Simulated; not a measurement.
Isolated molecules relaxed with PBE0-D4/def2-TZVP; ΔE leaves out vibrations. CBS: MP2 limit from def2 TZ/QZ plus the TZ coupled-cluster correction, frozen cores. This one scheme is used for every species. Functionals use def2-TZVPP. B3LYP here is the variant with VWN-RPA as its local correlation; programs differ in this. Elements past krypton have def2 core potentials. For In outer-core shells are correlated without core-valence functions, which leaves a few kJ/mol of doubt a bond. One conformer a species, not always the lowest.

Reaction (ligand exchange at the In–C bond): `[CH3][In]([CH3])[O][SiH3]` + NH₃ → `[CH3][In]([NH2])[O][SiH3]` + CH₄

| level | ΔE (kJ/mol) | difference from CCSD(T)/CBS |
| --- | --- | --- |
| PBE-D4 | -28.6 | 4.7 |
| BLYP-D4 | -33.2 | 0.1 |
| CAM-B3LYP-D4 | -35.0 | -1.7 |
| ωB97X-V | -33.2 | 0.1 |
| BLYP | -33.5 | -0.2 |
| B3LYP | -32.9 | 0.4 |
| r2SCANh | -31.8 | 1.5 |
| RPA@PBE/def2-TZVPP | -29.9 | 3.4 |
| HF/def2-SVP | -36.2 | -2.9 |
| MP2/def2-SVP | -39.9 | -6.6 |
| HF/def2-TZVPP | -37.9 | -4.6 |
| MP2/def2-TZVPP | -30.6 | 2.7 |
| SCS-MP2/def2-TZVPP | -32.9 | 0.4 |
| CCSD/def2-TZVPP | -30.4 | 2.9 |
| HF/CBS(def2) | -38.0 | -4.7 |
| MP2/CBS(def2) | -33.5 | -0.2 |
| CCSD(T)/CBS | -33.3 | 0 |

Largest T1 diagnostic among the species: 0.014.

Leaving LDA and LC-ωPBE aside and taking each functional with its dispersion term where it has one, the values, not all of them listed here, spread over 7.0 kJ/mol, from CAM-B3LYP-D4 to HSE06-D4. In def2-TZVPP, CCSD(T) changes the Hartree–Fock value by +7.4 kJ/mol (the triples alone add −0.0 kJ/mol) and MP2 changes it by +7.3 kJ/mol. At CCSD(T), def2-SVP lies −4.9 kJ/mol from the extrapolated value and def2-TZVPP +2.9 kJ/mol.

CCSD(T)/CBS has its own doubt, a few kJ/mol and more with outer-core shells, so smaller differences from it don't rank the levels.

Wall times of runs on species here (4 to 14 atoms): PBE0-D4/def2-TZVPP single point (4 runs), 0.25 to 4.1 s each on 2 threads, plus one NVIDIA H100 GPU for 2 of the runs; PBE0-D4/def2-TZVP vibrational analysis (4 runs), 1.7 to 90 s each on 2 threads, plus one NVIDIA H100 GPU for 2 of the runs. The processor was AMD EPYC 7R13 (where recorded). Some hosts and some GPUs were shared with other jobs. The program was a development build.
